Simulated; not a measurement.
Values are calculated unless marked as measured or tabulated.
All-electron atom: La31+ in [Ar] 3d8. Level of theory: Dirac Kohn-Sham, exchange-only PBE, spin-unpolarised, spherical densities, finite nucleus; open shells fill j = l - 1/2 first; Fermi nuclear charge, rms radius 4.855 fm (a radial shooting solver on a logarithmic mesh with Libxc functionals).

Normalised radial functions P(r) = r R(r) (large component), r in bohr:

r          2p3/2    3p1/2    3p3/2
0.001106  0.0061   0.0117   0.0031
0.001227  0.0075   0.0133   0.0037
0.001373  0.0093   0.0153   0.0046
0.001535  0.0115   0.0176   0.0057
0.001717  0.0142   0.0203   0.0071
0.001905  0.0173   0.0232   0.0087
0.002131  0.0214   0.0269   0.0107
0.002384  0.0265   0.0312   0.0133
0.002666  0.0327   0.0364   0.0164
0.002958  0.0398   0.0420   0.0199
0.003309  0.0490   0.0490   0.0245
0.003701  0.0604   0.0574   0.0302
0.00414   0.0742   0.0673   0.0371
0.004593  0.0898   0.0782   0.0449
0.005138  0.1101   0.0919   0.0550
0.005747  0.1347   0.1081   0.0673
0.006428  0.1646   0.1272   0.0822
0.007132  0.1977   0.1479   0.0987
0.007978  0.2404   0.1740   0.1200
0.008923  0.2915   0.2045   0.1453
0.009981  0.3523   0.2401   0.1755
0.01116   0.4243   0.2813   0.2111
0.01239   0.5026   0.3252   0.2497
0.01385   0.6006   0.3790   0.2979
0.0155    0.7144   0.4400   0.3535
0.01733   0.8452   0.5085   0.4170
0.01923   0.9828   0.5787   0.4834
0.02151   1.1490   0.6610   0.5627
0.02406   1.3336   0.7492   0.6494
0.02691   1.5353   0.8417   0.7425
0.02986   1.7360   0.9289   0.8325
0.0334    1.9626   1.0208   0.9305
0.03736   2.1946   1.1056   1.0252
0.04179   2.4242   1.1770   1.1106
0.04637   2.6268   1.2246   1.1753
0.05186   2.8229   1.2473   1.2209
0.05801   2.9836   1.2309   1.2320
0.06489   3.0958   1.1659   1.1983
0.072     3.1456   1.0540   1.1181
0.08053   3.1311   0.8720   0.9712
0.09007   3.0396   0.6231   0.7565
0.1007    2.8701   0.3096   0.4734
0.1127    2.6280  -0.0595   0.1279
0.125     2.3490  -0.4377  -0.2371
0.1399    2.0077  -0.8605  -0.6573
0.1564    1.6464  -1.2700  -1.0780
0.175     1.2896  -1.6328  -1.4655
0.1942    0.9824  -1.8986  -1.7651
0.2172    0.6943  -2.0821  -1.9935
0.2429    0.4612  -2.1420  -2.1021
0.2717    0.2860  -2.0750  -2.0819
0.3015    0.1714  -1.9103  -1.9541
0.3372    0.0910  -1.6480  -1.7203
0.3771    0.0440  -1.3340  -1.4209
0.4218    0.0192  -1.0088  -1.0968
0.4681    0.0080  -0.7289  -0.8082
0.5236    0.0027  -0.4756  -0.5391
0.5856    0.0008  -0.2842  -0.3297
0.655     0.0002  -0.1539  -0.1831
0.7268    0.0000  -0.0790  -0.0964
0.8129    0.0000  -0.0343  -0.0431
0.9093    0.0000  -0.0130  -0.0169

2p3/2: eigenvalue -6614.7 eV, 0 radial nodes, <r> = 0.0956 bohr, 90 % of the charge inside 0.155 bohr. 3p1/2: eigenvalue -2276.6 eV, 1 radial node at r = 0.111 bohr, <r> = 0.265 bohr, 90 % of the charge inside 0.396 bohr. 3p3/2: eigenvalue -2188.8 eV, 1 radial node at r = 0.117 bohr, <r> = 0.275 bohr, 90 % of the charge inside 0.410 bohr.

Run time: the calculation behind this took 0.06 s of wall time on one thread (processor not recorded).
